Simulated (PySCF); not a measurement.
## Computed spin Hamiltonian

Compound: C₅H₆F₄O (charge +1 and doublet state).
Z-matrix (Å and degrees, GFN2-xTB geometry), rows numbered from 1:
```
C 
O   1  1.3956
C   2  1.2856  1  122.52
C   3  1.3881  2  121.78  1   179.44
C   4  1.4709  3  125.96  2     0.50
F   5  1.3455  4  113.70  3    -0.37
C   4  1.5253  3  118.23  2   178.17
F   7  1.3274  4  111.55  3    28.61
F   7  1.3281  4  111.04  3   149.88
F   7  1.3346  4  109.71  3   -90.94
H   1  1.0987  2  107.78  3  -122.87
H   1  1.0927  2  113.49  3     0.27
H   1  1.0986  2  107.75  3   123.57
H   3  1.0933  2  119.76  1    -0.08
H   5  1.1104  4  111.18  3   121.73
H   5  1.1106  4  111.03  3  -122.47
```

The hyperfine couplings belong to this conformer and change with its torsions.

The species is `CO[CH+][C](CF)C(F)(F)F` [radical] (charge +1).

Method used: PySCF, UKS B3LYP, pcH-1 on C F H O, non-relativistic, mean-field spin-orbit, GIAO. One conformer (not necessarily the lowest) at the GFN2-xTB geometry, without solvent, vibrations or thermal averaging. The geometry wasn't refined by DFT: couplings that depend on bond lengths, twists or pyramidal angles can differ widely from those at the functional's own minimum, by a factor of two or more for some ions and for spin on atoms past the first row. The SCF solution wasn't tested for stability.

```
g1, g2, g3                      : 2.00236, 2.00404, 2.00587
g_iso                           : 2.00409
Form of g                       : rhombic: the two nearest values differ by 48 % of g3 − g1
⟨S²⟩                            : 0.7562 (exact 0.7500)
HOMO–LUMO gap, α and β orbitals : 6.28, 3.89 eV
Total energy                    : -668.41217 Eh
Basis functions                 : 310
```

Hyperfine couplings atom by atom, in 10⁻⁴ cm⁻¹; T1 to T3 are the principal values of the dipolar part; ρ(0) is the spin density at the nucleus (1 × 10⁻⁴ cm⁻¹ = 2.998 MHz):

```
atom  isotope  a_iso     T1     T2    T3  Mulliken spin population  ρ(0) (bohr⁻³)
  C1      13C   -3.8   -1.1    0.1   1.0                     -0.01        -0.0102
  O2      17O  -10.4  -32.1   15.7  16.3                      0.26         0.0513
  C3      13C   -6.5   -3.8   -2.1   5.8                      0.08        -0.0173
  C4      13C   14.0  -15.3  -14.9  30.3                      0.54         0.0374
  C5      13C   -8.5   -1.6   -0.9   2.4                     -0.03        -0.0227
  F6      19F    1.5  -10.4   -7.7  18.1                      0.01         0.0011
  C7      13C   -6.9   -0.3   -0.1   0.4                     -0.03        -0.0183
  F8      19F    3.3   -6.7   -5.8  12.5                      0.01         0.0024
  F9      19F   -1.3   -3.8   -2.9   6.7                      0.00        -0.0009
 F10      19F   12.0  -16.3  -15.7  31.9                      0.02         0.0085
 H11       1H   20.3   -1.2   -0.7   1.9                      0.02         0.0136
 H12       1H   -0.4   -0.8   -0.6   1.5                      0.00        -0.0003
 H13       1H   20.0   -1.3   -0.7   1.9                      0.02         0.0134
 H14       1H   -3.2   -2.0   -1.5   3.6                     -0.01        -0.0021
 H15       1H   45.7   -1.8   -1.1   2.8                      0.05         0.0306
 H16       1H   44.9   -1.8   -1.1   2.9                      0.05         0.0301
```

The Mulliken spin populations are largest on C4 (+0.54), O2 (+0.26) and C3 (+0.08). The angles at C4 add up to 360.0°, so it is planar.

The SMILES `CO[CH+][C](CF)C(F)(F)F` draws the unpaired electron on C4, whose computed spin population is only +0.54.

Axes: g2 points within 13° of the C4–C5 bond.

Under fast tumbling the dipolar parts average out, and these isotropic splittings remain: 2 × 1H (H15/H16, I = 1/2, 3 lines) with 4.84 mT, 3 × 1H (H11/H12/H13, I = 1/2, 4 lines) with 1.42 mT, 3 × 19F (F8/F9/F10, I = 1/2, 4 lines) with 0.50 mT, 1 × 1H (H14, I = 1/2, 2 lines) with 0.34 mT and 1 × 19F (F6, I = 1/2, 2 lines) with 0.16 mT.

Means are taken over nuclei equivalent by connectivity, which assumes that they swap fast. The three 1H nuclei of mean +39.9 MHz run from -1.1 to 60.8 MHz in the frozen geometry. The three 19F nuclei of mean +14.0 MHz run from -3.8 to 35.9 MHz in the frozen geometry.

The 13C coupling of C4 (42.1 MHz) shows only in satellite lines or after enrichment, since that isotope makes up about 1.07 % of natural carbon.

The 17O coupling of O2 (-31.1 MHz) shows only in satellite lines or after enrichment, since that isotope makes up about 0.038 % of natural oxygen.

β density exceeds α density at some nuclei, such as C5 (-0.0227), C7 (-0.0183) and C3 (-0.0173), spin density in bohr⁻³. In a single determinant that takes different orbitals for the two spins, that is spin polarisation.

Run time: the PySCF run behind this (16 atoms in its input) took 1.7 min (wall time) on one thread of Arm Neoverse V1, with a peak memory of 1.1 GiB. The host was shared with other jobs.
